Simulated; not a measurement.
Question: Ra I, configuration [Hg] 6p5 7s2 6d1 (not the ground configuration). All-electron calculation, Dirac Kohn-Sham, PBEsol, spin-unpolarised, spherical densities, point nucleus; open shells fill j = l - 1/2 first. Program: a radial shooting solver on a logarithmic mesh with Libxc functionals. Some entries of the table are withheld. Estimate them.

orbital,occ.,eigenvalue (Ry),<1/r> (bohr^-1),<r^2> (bohr^2)
1s1/2,2,-7643.281,113.8,0.0002959
2s1/2,2,-1403.354,28.48,0.004394
2p1/2,2,-1351.041,(1),0.003056
2p3/2,4,-1125.026,(2),0.004228
3s1/2,2,-348.1678,10.40,0.02842
3p1/2,2,-324.4780,10.30,0.02566
3p3/2,4,-273.0321,8.521,0.03186
3d3/2,4,-234.9909,8.425,0.02405
3d5/2,6,-224.3252,8.051,0.02571
4s1/2,2,-85.52738,4.444,0.1335
4p1/2,2,-75.02109,4.332,(3)
4p3/2,4,-61.91672,3.718,(4)
4d3/2,4,-45.03049,3.533,0.1648
4d5/2,6,-42.59743,3.402,0.1743
4f5/2,6,-20.48644,3.112,0.1749
4f7/2,8,-19.88147,3.062,0.1799
5s1/2,2,-17.94602,1.930,0.5994
5p1/2,2,-14.04008,1.815,0.6626
5p3/2,4,-11.15764,1.590,0.8104
5d3/2,4,-5.50341,1.353,1.090
5d5/2,6,-5.09403,1.305,1.160
6s1/2,2,-2.72419,0.7925,3.093
6p1/2,2,-1.67498,0.6907,4.018
6p3/2,3,-1.24118,0.6012,5.151
7s1/2,2,-0.28243,0.2809,22.40
6d3/2,1,-0.16935,0.3542,15.76
6d5/2,0,-0.14596,0.3352,17.58

Answer: 
(1) 2p1/2 <1/r> (bohr^-1): 28.39
(2) 2p3/2 <1/r> (bohr^-1): 21.64
(3) 4p1/2 <r^2> (bohr^2): 0.1340
(4) 4p3/2 <r^2> (bohr^2): 0.1630

The run behind this took 0.21 s on one thread (processor not recorded).
